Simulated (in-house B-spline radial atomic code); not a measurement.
Successive ionisation energies of rutherfordium; each step leads to the configuration of the next row (after the last: [Xe] 4f14 5d10 5f5/2(6) 6s2). Dirac energy differences include first-order Breit, QED and recoil terms. NIST's values go from ground level to ground level; the uncertainty of those that are theory runs from under 0.1 % in few-electron ions to several per cent in heavy many-electron ones. Computed with a radial B-spline atomic code at the basis-set limit: Dirac-Hartree-Fock, jj configuration that fills j = l - 1/2 first, finite nuclei.

For ions that NIST doesn't list, the configuration is carried over from the isoelectronic series.

A number in brackets counts the electrons of a j subshell.

```tsv
ion	configuration	ionisation energy (eV)	tabulated value (eV)	tabulated kind	computed minus tabulated (eV)	highest orbital	largest mean radius (bohr)
Rf5+	[Rn] 5f5/2(6) 5f7/2(7)	80.9	77	tabulated theory	3.9	5f7/2	1.4454
Rf6+	[Rn] 5f5/2(6) 5f7/2(6)	101.5	102	tabulated theory	-0.5	5f7/2	1.4067
Rf7+	[Rn] 5f5/2(6) 5f7/2(5)	123.1	119	tabulated theory	4.1	6p3/2	1.3716
Rf8+	[Rn] 5f5/2(6) 5f7/2(4)	?	?	tabulated theory	?	?	?
Rf9+	[Rn] 5f5/2(6) 5f7/2(3)	168.7	169	tabulated theory	-0.3	6p3/2	1.3099
Rf10+	[Rn] 5f5/2(6) 5f7/2(2)	?	?	tabulated theory	?	?	?
Rf11+	[Rn] 5f5/2(6) 5f7/2(1)	217.3	225	tabulated theory	-7.7	6p3/2	1.257
Rf12+	[Rn] 5f5/2(6)	249.7	244	tabulated theory	5.7	6p3/2	1.2332
Rf13+	[Rn] 5f5/2(5)	275.9	275	tabulated theory	0.9	6p3/2	1.2101
Rf14+	[Rn] 5f5/2(4)	-	-	-	-	6p3/2	1.1884
Rf15+	[Xe] 4f14 5d10 5f5/2(6) 5f7/2(2) 6s2 6p1/2(1)	?	-	-	-	?	?
Rf16+	[Xe] 4f14 5d10 5f5/2(6) 5f7/2(2) 6s2	321.0	-	-	-	5f7/2	1.0125
Rf17+	[Xe] 4f14 5d10 5f5/2(6) 5f7/2(1) 6s2	348.6	-	-	-	5f7/2	1.0006
```

(1) Fill in the row of Rf8+.

(2) Fill in the row of Rf10+.

(3) Fill in the row of Rf15+.

Answers

(1) ionisation energy (eV): 145.5; tabulated value (eV): 146.1; computed minus tabulated (eV): -0.6; highest orbital: 6p3/2; largest mean radius (bohr): 1.3395.

(2) ionisation energy (eV): 192.6; tabulated value (eV): 193; computed minus tabulated (eV): -0.4; highest orbital: 6p3/2; largest mean radius (bohr): 1.2825.

(3) ionisation energy (eV): 307.4; highest orbital: 5f7/2; largest mean radius (bohr): 1.0706.

Time and hardware: 14 timed runs behind this took 1 to 2.9 s of wall time each (median 1.7 s), on one thread (processor not recorded).
